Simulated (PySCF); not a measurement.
Predicted microwave data (PBE0/pcSseg-1 in PySCF (dipole) on a GFN2-xTB geometry, gas phase) for one isomer of C5H8O3S:

- Rotational constants: A = 2410, B = 1288, C = 1062 MHz
- Dipole components: |μa| = 1.48 D, |μb| = 1.47 D, |μc| = 2.80 D
- Inertial defect: -126.18 u·Å²
- κ: -0.66

Question: Which candidate fits, each taken in the one conformer that was computed?
A. `[CH2:1]=[CH:2][C@H:3]1[CH2:4][CH2:5][O:6][S:7]1(=[O:8])=[O:9]` with C1–C2–C3–C4 138°, C2–C3–C4–C5 139°, C3–C4–C5–O6 -46°, C4–C5–O6–S7 49°, C5–O6–S7–O8 81°
B. `[CH2:1]=[C:2]1[CH2:3][CH2:4][C@H:5]1[S:6](=[O:7])(=[O:8])[OH:9]` with C4–C5–S6–O7 179°, C5–S6–O9–H -117°

Answer: B. It is C=C1CC[C@H]1S(=O)(=O)O, an asymmetric top, point group C1. The candidates at the same level (rigid rotor, commonest isotopes):

| SMILES | A (MHz) | B (MHz) | C (MHz) | μa (D) | μb (D) | μc (D) | Δ (u·Å²) | point group | rotor |
| --- | --- | --- | --- | --- | --- | --- | --- | --- | --- |
| C=C1CC[C@H]1S(=O)(=O)O | 2410 | 1288 | 1062 | 1.48 | 1.47 | 2.80 | -126.18 | C1 | asymmetric top |
| C=C[C@H]1CCOS1(=O)=O | 2112 | 1408 | 1056 | 1.77 | 5.16 | 0.61 | -119.65 | C1 | asymmetric top |

`C=C[C@H]1CCOS1(=O)=O` has A 12 % too low. No structure here is proved a minimum.

Run times: of two timed runs behind this (PBE0/pcSseg-1 NMR shielding; inputs of 17 atoms), the shorter took 46 s of wall time and the longer 57 s, on one thread of Arm Neoverse N1 (where recorded). Some hosts were shared with other jobs, which can slow a run.
